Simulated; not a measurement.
Reaction (redistribution): `N[Si](N)([SiH3])[SiH3]` + `C=C[Si](O)(O)C=C` → `C=C[Si](N)([SiH3])[SiH3]` + `C=C[Si](N)(O)O`

Isolated molecules relaxed with PBE0-D4/def2-TZVP; ΔE leaves out vibrations. CCSD(T)/CBS is the MP2 limit (def2-TZVPP, def2-QZVPP) plus CCSD(T) − MP2 in def2-TZVPP, frozen cores. DFT in def2-TZVPP. Each species was taken in one conformer, which may not be the lowest.

`N[Si](N)([SiH3])[SiH3]`:

```xyz
15

N    -1.369   -0.949   -1.089
Si   -0.022   -0.146   -0.379
N     1.212   -0.080   -1.577
Si   -0.378    2.095    0.254
Si    0.485   -1.397    1.552
H    -2.037   -1.434   -0.513
H    -1.800   -0.576   -1.921
H     1.915    0.639   -1.546
H     1.570   -0.931   -1.982
H    -1.042    2.870   -0.834
H     0.898    2.788    0.594
H    -1.257    2.150    1.456
H    -0.722   -1.631    2.398
H     1.062   -2.728    1.204
H     1.486   -0.669    2.382
```

`C=C[Si](O)(O)C=C`:

Cartesian coordinates in Å:
```
C -0.870 2.212 -0.146
C -1.054 0.960 0.266
Si -0.263 -0.507 -0.539
O -1.364 -1.675 -0.907
O 0.452 0.101 -1.895
C 0.947 -1.369 0.570
C 1.572 -0.753 1.570
H -0.233 2.436 -0.996
H -1.348 3.059 0.341
H -1.704 0.790 1.124
H -2.088 -1.420 -1.481
H 1.118 -0.441 -2.319
H 1.156 -2.426 0.405
H 1.393 0.296 1.793
H 2.285 -1.263 2.213
```

`C=C[Si](N)([SiH3])[SiH3]`:

Cartesian coordinates in Å:
```
C 1.533 1.715 -1.345
C 1.413 0.740 -0.448
Si -0.225 -0.040 -0.004
N -1.576 0.603 -0.859
Si -0.595 0.279 2.288
Si -0.098 -2.335 -0.465
H 2.492 2.162 -1.595
H 0.667 2.108 -1.870
H 2.313 0.381 0.051
H -1.754 0.361 -1.820
H -1.973 1.497 -0.620
H 0.637 -0.050 3.057
H -1.704 -0.579 2.787
H -0.946 1.702 2.563
H -1.232 -3.077 0.149
H -0.128 -2.572 -1.937
H 1.176 -2.895 0.067
```

`C=C[Si](N)(O)O`:

Cartesian coordinates in Å:
```
C 0.599 -1.239 1.615
C 0.244 -1.292 0.334
Si -0.169 0.203 -0.675
N -0.600 1.458 0.406
O 1.054 0.789 -1.613
O -1.299 -0.305 -1.750
H 0.654 -0.295 2.149
H 0.850 -2.130 2.186
H 0.208 -2.266 -0.151
H -1.289 1.290 1.121
H -0.652 2.409 0.074
H 1.798 1.169 -1.145
H -1.398 0.208 -2.553
```

(1) Is it downhill or uphill in electronic energy at CCSD(T)/CBS, and by how much? (An estimate is asked.)

(2) What do these levels give: PBE-D4, r2SCAN-D4, ωB97X-V, B2PLYP, HF/def2-TZVPP, SCS-MP2/def2-QZVPP? (An estimate is asked.)

Largest T1 diagnostic among the species: 0.013.

Answers

(1) The program gave: Downhill: ΔE = -3.8 kcal/mol.

(2) Computed: PBE-D4 -3.4, r2SCAN-D4 -3.9, ωB97X-V -3.7, B2PLYP -3.8, HF/def2-TZVPP -4.1, SCS-MP2/def2-QZVPP -3.8 kcal/mol.

Wall-clock times of runs on species here (13 to 17 atoms): PBE0-D4/def2-TZVPP single point (4 runs), 2 to 4.2 s each; PBE-D4/def2-TZVPP single point (4 runs), 2.4 to 4.5 s each; r2SCAN-D4/def2-TZVPP single point (4 runs), 2.6 to 4.7 s each; MP2/def2-QZVPP single point (4 runs), 3.7 to 6 s each; CCSD(T)/def2-TZVPP single point (4 runs), 6.5 to 26 s each; PBE0-D4/def2-TZVP relaxation (4 runs), 44 to 76 s each. They ran on one NVIDIA H100 GPU, with 2 to 3 threads of AMD EPYC 7R13 (where recorded). Some hosts and some GPUs were shared, and the program was a development build.
